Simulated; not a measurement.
```yaml
crystal:
  periodic: [false, false, false]
  atoms:
    - {symbol: C, position_ang: [-0.269936, 0.872276, 0.287505]}
    - {symbol: N, position_ang: [-0.076149, 0.002793, -0.119804]}
    - {symbol: B, position_ang: [-0.105717, -0.687099, -0.774968]}
    - {symbol: C, position_ang: [0.528655, -0.665081, 0.095857]}
    - {symbol: H, position_ang: [-0.531708, 0.654117, 0.841841]}
    - {symbol: H, position_ang: [0.267387, 1.305371, 0.318885]}
    - {symbol: H, position_ang: [-0.701365, 1.251098, -0.124217]}
    - {symbol: H, position_ang: [-0.433156, -0.937531, -1.280545]}
    - {symbol: H, position_ang: [0.319290, -1.193778, 0.614107]}
    - {symbol: H, position_ang: [1.096713, -0.545295, 0.085751]}
basis:
  gaussian: {orbitals: 6-31G}
hamiltonian: {xc: {name: wB97M-V}}
scf: {lower_state_search: full}
output: {forces: true}
```

```sh
$ dft run in.yaml --threads 2 --pin off --events-out ev --progress --plain --max-ram 4352MiB
```

It prints (some lines left out):

```
Functional definition: wB97M-V
704 factors; integrals over basis functions are off by at most 1.1e-4 eV
225 factors; integrals over basis functions are off by at most 1.7e-6 eV
mean field evaluation 1: about -4227.5065 eV, gradient 8.2e1 eV
mean field evaluation 2: about -4227.4706 eV, gradient 8.2e1 eV
mean field evaluation 4: about -4241.5941 eV, gradient 4.7e0 eV
mean field evaluation 8: about -4241.6401 eV, gradient 6.8e-2 eV
mean field -4241.64011528 eV, -155.8773991497 hartree, gradient 3.5e-5 eV, S^2 0.000000; 0 other end points of the search recorded, 0 dependent functions left out
reference -4241.64014098 eV, -155.8774000941 hartree; 15, 15 occupied and 33, 33 virtual orbitals, 704 factors
Total energy: -4241.64014098 eV, -155.8774000941 hartree
Atom 0 at    -0.269936     0.872276     0.287505 Å, force    -2.158131    25.070300    -5.261874 eV/Å
Atom 1 at    -0.076149     0.002793    -0.119804 Å, force   -40.099564    46.156259   -12.891868 eV/Å
Atom 2 at    -0.105717    -0.687099    -0.774968 Å, force     6.225673   -19.520037   -22.031548 eV/Å
Atom 3 at     0.528655    -0.665081     0.095857 Å, force    -9.894663   -65.204349    30.187859 eV/Å
Atom 4 at    -0.531708     0.654117     0.841841 Å, force   -26.298678   -15.245727    57.350377 eV/Å
Atom 5 at     0.267387     1.305371     0.318885 Å, force    38.909478    31.287508     4.776161 eV/Å
Atom 6 at    -0.701365     1.251098    -0.124217 Å, force   -28.831008    25.052723   -24.109014 eV/Å
Atom 7 at    -0.433156    -0.937531    -1.280545 Å, force   -30.870802   -24.423332   -49.983003 eV/Å
Atom 8 at     0.319290    -1.193778     0.614107 Å, force    -5.534664   -20.999775    22.222924 eV/Å
Atom 9 at     1.096713    -0.545295     0.085751 Å, force    98.552359    17.826430    -0.260014 eV/Å
Dipole moment:    -0.032594     0.321552     0.165017 e Å
```

Problem. What is wrong with this run?

Solution. The geometry is squeezed to about two thirds of its size. The run converged. The result belongs to that input, not to the molecule as meant.
